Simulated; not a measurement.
Question: All-electron atom: Ac56+ in [Ar] 3d10 4s2 4p3. Method: Dirac Kohn-Sham, PBEsol, spin-unpolarised, spherical densities, finite nucleus; open shells fill j = l - 1/2 first; Fermi nuclear charge, rms radius 5.6697 fm; computed with a radial shooting solver on a logarithmic mesh with Libxc functionals. Some entries of the table are withheld. Estimate them.

orbital,occ.,eigenvalue (eV),<r> (bohr),r(max) (bohr)
1s1/2,2,-109930.9,0.01434,0.008620
2s1/2,2,-22856.26,0.05938,0.05102
2p1/2,2,-22161.67,(1),0.03669
2p3/2,4,-18903.46,(2),0.04522
3s1/2,2,-7930.190,0.1522,0.1427
3p1/2,2,-7621.273,0.1430,(3)
3p3/2,4,-6847.716,0.1595,(4)
3d3/2,4,-6362.899,0.1374,(5)
3d5/2,6,-6200.721,0.1423,(6)
4s1/2,2,-3849.251,0.3027,0.3006
4p1/2,2,-3712.903,0.2973,0.2946
4p3/2,1,-3448.051,0.3207,0.3200
4d3/2,0,-3240.527,0.3062,0.3014
4d5/2,0,-3184.471,0.3126,0.3082
5s1/2,0,-2268.709,0.5079,0.5282

Answer: 
(1) 2p1/2 <r> (bohr): 0.04826
(2) 2p3/2 <r> (bohr): 0.05802
(3) 3p1/2 r(max) (bohr): 0.1322
(4) 3p3/2 r(max) (bohr): 0.1486
(5) 3d3/2 r(max) (bohr): 0.1142
(6) 3d5/2 r(max) (bohr): 0.1186

The run behind this took 0.07 s of wall time on one thread (processor not recorded).
